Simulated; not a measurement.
Geometry (Å), basis def2-TZVPD:
```xyz
3

O     -1.43585     0.23764     0.24271
Si    -0.01479    -0.17250    -0.24750
O      1.46173     0.06423     0.19041
```

Output of a run of the program:

```
WARN dft: RAYON_NUM_THREADS=1 ignored (pool sized by the plan → 1); use --threads N
Functional definition: wB97X
integrals: 0.05 GiB planned
652 factors; their error is unknown
integrals: 0.08 GiB planned
174 factors; integrals over basis functions are off by at most 3.5e-5 eV
mean field: 0.59 GiB planned
mean field evaluation 1: about -11972.3914 eV, gradient 2.1e1 eV
mean field evaluation 2: about -11971.2236 eV, gradient 3.1e1 eV
mean field evaluation 4: about -11974.3743 eV, gradient 6.8e-1 eV
mean field evaluation 8: about -11974.3839 eV, gradient 3.9e-2 eV
mean field evaluation 16: about -11974.3951 eV, gradient 2.4e-4 eV
mean field -11974.39512377 eV, -440.0509042620 hartree, gradient 1.9e-5 eV, S^2 0.755594; 0 other end points of the search recorded, 0 dependent functions left out
reference -11974.39510275 eV, -440.0509034896 hartree; 16, 15 occupied and 107, 108 virtual orbitals, 652 factors
Total energy: -11974.39510275 eV, -440.0509034896 hartree
```

Task: Write an input that produces this run.

Result: This is not unique; one that fits is 
Input:
```yaml
crystal:
  periodic: [false, false, false]
  atoms:
    - {symbol: O, position_ang: [-1.43584932, 0.23764025, 0.24271083]}
    - {symbol: Si, position_ang: [-0.01479057, -0.17249850, -0.24749786]}
    - {symbol: O, position_ang: [1.46173281, 0.06423212, 0.19041042]}
basis:
  gaussian:
    orbitals: def2-TZVPD
hamiltonian:
  xc: {name: wB97X}
total_charge: -1
magnetization: {spin_polarized: true, initial_magnetization: 1}
```
